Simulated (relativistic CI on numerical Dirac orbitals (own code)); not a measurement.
Computed by Dirac-Coulomb-Breit CI, orbitals from a KLI potential per configuration, a model potential for QED, unscaled Slater integrals (own radial code, finite nucleus).

CI space (outside the closed core [Kr] 4d10): 4f¹⁴5s²5p⁶5d, 4f¹⁴5s²5p⁶5f, 4f¹⁴5s²5p⁵5d², 4f¹⁴5s²5p⁶6s, 4f¹⁴5s5p⁶5d², 4f¹⁴5s²5p⁶5g, 4f¹⁴5s²5p⁵5d5f, 4f¹⁴5s²5p⁶6p, 4f¹⁴5s²5p⁶6d, 4f¹⁴5s5p⁶5d5f, 4f¹⁴5s²5p⁵5d5g, 4f¹⁴5s²5p⁵5d6s, 4f¹⁴5s²5p⁶7s, 4f¹⁴5s²5p⁶6f, 4f¹⁴5s5p⁶5d5g, 4f¹⁴5s²5p⁵5d6p, 4f¹⁴5s²5p⁶7p, 4f¹³5s²5p⁶5d², 4f¹⁴5s²5p⁶7d, 4f¹⁴5s²5p⁵5d6d, 4f¹⁴5p⁶5d³, 4f¹⁴5p⁵5d⁴, 4f¹⁴5p⁵5d³5f, 4f¹⁴5p⁶5d5f², 4f¹⁴5p⁶5f³, 4f¹⁴5p⁵5d²5f², 4f¹⁴5p⁶5f²6s, 4f¹⁴5p⁶5f²5g, 4f¹⁴5p⁵5d5f³. Double excitations out of closed p, d and f shells are left out; levels of such configurations are missing from the list, as are those of other unlisted configurations, and high levels can miss mixing partners. These lack a partner that the ground configuration has and come out too high: 4f¹⁴5s²5p⁵5d5g, 4f¹⁴5s²5p⁵5d6s, 4f¹⁴5s²5p⁵5d6p, 4f¹³5s²5p⁶5d², 4f¹⁴5s²5p⁵5d6d.

At this charge energies of transitions that change n are usually good to better than 1 %, and those within a shell (Δn = 0) to a few per cent.

Outline of the computed level scheme of Ac XXI. Lowest level of each configuration: 4f¹⁴5s²5p⁶5d ²D3/2 at 0.000 eV; 4f¹⁴5s²5p⁵5d² ⁴D°1/2 at 87.581 eV; 4f¹⁴5s²5p⁶6s ²S1/2 at 108.981 eV; 4f¹⁴5s²5p⁶5f ²F°7/2 at 125.141 eV; 4f¹⁴5s²5p⁶6p ²P°1/2 at 135.118 eV.

Some strong electric-dipole decays among the lowest 45 levels: 4f¹⁴5s²5p⁵5d² ²D°3/2 → 4f¹⁴5s²5p⁶5d ²D3/2 (2.0e+12 s⁻¹); 4f¹⁴5s²5p⁵5d² ²P°1/2 → 4f¹⁴5s²5p⁶5d ²D3/2 (1.2e+12 s⁻¹); 4f¹⁴5s²5p⁵5d² ²F°5/2 → 4f¹⁴5s²5p⁶5d ²D3/2 (9.2e+11 s⁻¹); 4f¹⁴5s²5p⁶5f ²F°5/2 → 4f¹⁴5s²5p⁶5d ²D3/2 (7.7e+11 s⁻¹); 4f¹⁴5s²5p⁵5d² ²D°5/2 → 4f¹⁴5s²5p⁶5d ²D5/2 (5.4e+11 s⁻¹); 4f¹⁴5s²5p⁶5f ²F°7/2 → 4f¹⁴5s²5p⁶5d ²D5/2 (5.2e+11 s⁻¹); 4f¹⁴5s²5p⁵5d² ²P°1/2 → 4f¹⁴5s²5p⁶5d ²D3/2 (5.0e+11 s⁻¹); 4f¹⁴5s²5p⁵5d² ²P°3/2 → 4f¹⁴5s²5p⁶5d ²D5/2 (4.3e+11 s⁻¹).

LS names give the leading component of a level, which can be under half, so a name can repeat, a term be missing and a line seem to break the LS rules.

Time and hardware: the calculation behind this took 14 s on one thread of Arm Neoverse V1. The host was shared, so the time is rough.
